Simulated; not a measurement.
Spin states of GaCl2 ([Cl][Ga][Cl]). Each multiplicity (2, 4) was relaxed separately from this start (or a copy with other small noise):

```xyz
3

Ga     0.5047    -0.0153     0.5314
Cl     1.1011     0.3537    -1.4920
Cl    -1.6058    -0.3384     0.9606
```

Charge 0. Energies are electronic, without zero-point terms. Only these multiplicities were tried. The multiplicity alone is fixed; the spatial state is the one that the search reached.

Question: What spin state does PBE/def2-TZVP (unrestricted) prefer here?

Answer: Doublet < quartet. The doublet lies lowest; the quartet follows 108.3 kcal/mol above it.

```csv
state,ΔE (kcal/mol),<S²>,point group,bonding,Hessian
doublet,0.0,0.75,C2v,"same bonds, bent, 120°",minimum
quartet,108.3,3.75,C2v,"same bonds, bent, 72°, with the ligands Cl···Cl only 2.74 Å apart",minimum
```

- doublet: distances Ga1–Cl2 2.185 Å, Ga1–Cl3 2.185 Å; angles at Ga1 120°.
- quartet: distances Ga1–Cl2 2.336 Å, Ga1–Cl3 2.336 Å; angles at Ga1 72°.
